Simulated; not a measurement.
Problem. These are the eigenvalues of the occupied orbitals of an atom or ion with whole-number occupations (eV). Calculated with a radial shooting solver on a logarithmic mesh with Libxc functionals: Dirac Kohn-Sham, exchange-only PBE, spin-unpolarised, spherical densities, finite nucleus; Fermi nuclear charge, rms radius of each element as measured or else 0.836 A^(1/3) + 0.57 fm.

orbital  eigenvalue
1s1/2     -110778.5
2s1/2     -23608.45
2p1/2     -22925.63
2p3/2     -19652.97
3s1/2     -8568.574
3p1/2     -8269.871
3p3/2     -7477.007
3d3/2     -7017.084
3d5/2     -6849.221

Which element is it, and in what charge state? The configuration may be excited. Open shells, if any, fill j = l - 1/2 first.

Solution. Z = 89, actinium, charge +62: Ac62+ in [Ar] 3d9. The list shows which subshells hold electrons but not how many an open one holds; the 1s level, -4071 hartree, gives Z - s = 90.2 by -(Z - s)^2/2, which with screening and relativity narrows Z to a few neighbours, and the depths of the outer levels then fix element, charge and occupations together.

Timing: the run behind this took 0.06 s of wall time on one thread (processor not recorded).
